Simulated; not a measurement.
Conformational energy of oxalic acid, C2H2O4, SMILES O=C(C(O)=O)O. Scanned: dihedral O1–C2–C4–O5; all other coordinates were relaxed at B3LYP-D3(BJ)/def2-SVP. Points at φ and −φ are mirror images.

Geometry of the scan point at 90° (Å):
```
8

O      1.0069     0.8272    -1.1887
C      0.7226     0.2148    -0.0349
O      1.4713     0.1042     0.8963
C     -0.7203    -0.2925    -0.0158
O     -0.8041    -1.5383    -0.4931
O     -1.6369     0.3488     0.4185
H      1.9192     1.1645    -1.1228
H     -1.7343    -1.8190    -0.4143
```

Calculation: CCSD(T) on RHF/cc-pVTZ, frozen core // B3LYP-D3(BJ)/def2-SVP run with an electronic-structure code.

Scanned values (°): -150, -120, -90, -60, -30, 0, 30, 60, 90, 120, 150, 180.

Locate the minima and the barriers on this grid.

Lower than their neighbours: 0° (2.8 kJ/mol), 180° (0.0 kJ/mol). Higher than their neighbours: -90° (4.6 kJ/mol), 90° (4.6 kJ/mol). The whole profile spans 4.6 kJ/mol.
